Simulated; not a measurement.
All-electron atom: the gallium ion Ga2+ in [Ar] 3d10 4s1. Calculated with a radial shooting solver on a logarithmic mesh with Libxc functionals: Dirac Kohn-Sham, BLYP, spin-unpolarised, spherical densities, finite nucleus; Fermi nuclear charge, rms radius 3.9973 fm.

Radial electron density D(r) = 4 pi r^2 rho(r):

r (bohr),D(r) (e/bohr)
0.002737,1.872
0.003563,2.974
0.00464,4.653
0.006091,7.224
0.007931,10.78
0.01033,15.55
0.01345,21.45
0.01751,27.96
0.0228,33.91
0.02969,37.60
0.03866,37.66
0.05034,34.39
0.06607,30.88
0.08603,31.87
0.112,38.15
0.1459,43.67
0.1899,40.29
0.2473,29.03
0.3221,21.35
0.4194,23.44
0.5461,26.67
0.7168,21.85
0.9333,12.63
1.215,5.663
1.582,2.357
2.061,1.017
2.683,0.3849
3.494,0.09694
4.549,0.01247
5.924,0.0006408

D(r) has 3 maxima, at r = 0.0340, 0.153, 0.542 bohr, and minima at 0.0721, 0.341 bohr, inside which lie 2.10, 10.92 electrons.

The calculation behind this took 0.13 s of wall time on one thread (processor not recorded).
